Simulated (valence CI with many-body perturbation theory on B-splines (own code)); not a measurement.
Values are calculated unless marked as measured or tabulated.
**From CI to CI+MBPT in Sg XXIV**

Level of theory: valence CI with perturbative core correlation (CI+MBPT): five valence electrons over a frozen Dirac-Fock core [Xe] 4f14 5d10, radial functions for each j: 7 s, 7 p, 7 d, 7 f, 4 g, 2 h, with the one-electron correlation potential Σ1, the two-electron term Σ2, the three-electron term Σ3, Breit, model QED; selected CI, second order for the rest (own B-spline code, finite nucleus).

No measured levels were compared; by estimate terms of the open shell hold to a few per cent of their energy, and close levels can change places; configurations with another count of f electrons can be misplaced by thousands of cm⁻¹. Core correlation moves these levels by up to 14000 cm⁻¹, and in measured spectra 5 to 20 % of such shifts remained as error; rates that hang on mixing are uncertain with them. Among the levels kept, up to 380 cm⁻¹ of a level comes from second order outside the variational space, and about a tenth of that is noise between levels of different J, which matters for small intervals. The start configuration was taken from a lighter ion of the sequence.

Each rung adds one term. CI alone is the Dirac-Coulomb CI over the frozen core; QED comes last and gives the full result, which names the levels. Energies are above (5f5/2^3 6s^2) J=9/2 on the same rung, in eV.

Levels are named by their leading jj configuration (3d3/2^4 stands for four electrons in 3d with j = 3/2), which in mixed levels can hold well under half, so a name can repeat and another be missing. Letters in brackets count levels of one name in rising energy.

```csv
Level,CI alone
(5f5/2^3 6s^2) J=3/2,2.694
(5f5/2^3 6s^2) J=5/2,4.534
(5f5/2^2 5f7/2 6s^2) J=11/2 [a],4.427
(5f5/2^2 5f7/2 6s^2) J=9/2 [a],6.078
(5f5/2^2 5f7/2 6s^2) J=13/2,6.900
(5f5/2^2 5f7/2 6s^2) J=5/2 [a],6.965
(5f5/2^2 5f7/2 6s^2) J=3/2 [a],6.850
(5f5/2^2 5f7/2 6s^2) J=7/2 [a],7.224
(5f5/2^2 5f7/2 6s^2) J=7/2 [b],8.334
(5f5/2^2 5f7/2 6s^2) J=15/2,8.555
(5f5/2^2 5f7/2 6s^2) J=1/2,9.322
(5f5/2^2 5f7/2 6s^2) J=3/2 [b],9.365
(5f5/2^2 5f7/2 6s^2) J=5/2 [b],9.379
(5f5/2^2 5f7/2 6s^2) J=11/2 [b],9.548
(5f5/2^2 5f7/2 6s^2) J=9/2 [b],10.152
(5f5/2^4 6s) J=7/2,13.163
```

**Question.** What do these energies become with core correlation, Breit and QED?

**Answer.** (5f5/2^3 6s^2) J=3/2 2.698 (+0.0036); (5f5/2^3 6s^2) J=5/2 4.458 (-0.0767); (5f5/2^2 5f7/2 6s^2) J=11/2 [a] 4.557 (+0.1298); (5f5/2^2 5f7/2 6s^2) J=9/2 [a] 6.202 (+0.1242); (5f5/2^2 5f7/2 6s^2) J=13/2 6.930 (+0.0298); (5f5/2^2 5f7/2 6s^2) J=5/2 [a] 7.046 (+0.0814); (5f5/2^2 5f7/2 6s^2) J=3/2 [a] 7.062 (+0.2120); (5f5/2^2 5f7/2 6s^2) J=7/2 [a] 7.329 (+0.1054); (5f5/2^2 5f7/2 6s^2) J=7/2 [b] 8.355 (+0.0215); (5f5/2^2 5f7/2 6s^2) J=15/2 8.410 (-0.1443); (5f5/2^2 5f7/2 6s^2) J=1/2 9.367 (+0.0444); (5f5/2^2 5f7/2 6s^2) J=3/2 [b] 9.372 (+0.0073); (5f5/2^2 5f7/2 6s^2) J=5/2 [b] 9.381 (+0.0013); (5f5/2^2 5f7/2 6s^2) J=11/2 [b] 9.479 (-0.0697); (5f5/2^2 5f7/2 6s^2) J=9/2 [b] 10.113 (-0.0386); (5f5/2^4 6s) J=7/2 10.472 (-2.6918).

**Question.** How does the ionisation energy move along the ladder, and which term matters most?

**Answer.** CI alone 546.55, + Σ1 549.26, + Σ2 552.31, + Σ3 552.14, + Breit 552.13, + QED 552.25 eV. The largest step is Σ2, 3.06 eV.

Timing: the calculation behind this needed 27 min (wall time) on one thread of Arm Neoverse V1. The host was shared with other jobs, which can slow a run.
